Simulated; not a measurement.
Program: an electronic-structure code. Geometries: PBE0-D4/def2-TZVP. ΔE: electronic, gas phase. CCSD(T)/CBS is the MP2 limit (def2-TZVPP, def2-QZVPP) plus CCSD(T) − MP2 in def2-TZVPP, frozen cores. DFT in def2-TZVPP. Elements past krypton have def2 core potentials. For In, Se outer-core shells are correlated without core-valence functions, which leaves a few kJ/mol of doubt a bond. Scalar relativity is left out up to krypton. Each species was taken in one conformer, which may not be the lowest.

Reaction (formal exchange of groups at the Se–H bond): `[Cl][InH][SeH]` + `CCC(C)S` → `C[Se][InH][Cl]` + `CC(C)S`

```json
{"level": "PBE-D4", "ΔE (kJ/mol)": "3.0"}
{"level": "r2SCAN-D4", "ΔE (kJ/mol)": "5.3"}
{"level": "CAM-B3LYP", "ΔE (kJ/mol)": "8.7"}
{"level": "CCSD/def2-TZVPP", "ΔE (kJ/mol)": "8.0"}
```

Question: What does CCSD(T)/CBS give? (Best estimate.)

Answer: The calculation gave: +5.6 kJ/mol. The listed levels differ from it by -2.6, -0.3, 3.1, 2.4 kJ/mol.

Largest T1 diagnostic among the species: 0.012.

From BLYP to BHLYP (50 % exact exchange), in def2-TZVPP and without D4, ΔE moves by +8.0 kJ/mol. At CCSD(T), def2-SVP lies +15.7 kJ/mol from the extrapolated value and def2-TZVPP +1.2 kJ/mol. Leaving LDA and LC-ωPBE aside and taking each functional with its dispersion term where it has one, the values, not all of them listed here, spread over 8.8 kJ/mol, from BLYP-D4 to CAM-B3LYP-D4. LDA lies +10.4 kJ/mol from PBE without D4.

CCSD(T)/CBS has its own doubt, a few kJ/mol and more with outer-core shells, so smaller differences from it don't rank the levels.

Wall times of runs on species here (5 to 15 atoms): PBE-D4/def2-TZVPP single point (4 runs), 1.6 to 3.8 s each; CAM-B3LYP-D4/def2-TZVPP single point (4 runs), 2.1 to 5.5 s each; B3LYP-D4/def2-TZVPP single point (4 runs), 2.8 to 7 s each; CCSD(T)/def2-TZVPP single point (4 runs), 59 s to 5.2 min each. They ran on 2 to 4 threads of Intel Xeon (where recorded). Some hosts were shared, so the times are rough. The program was a development build.
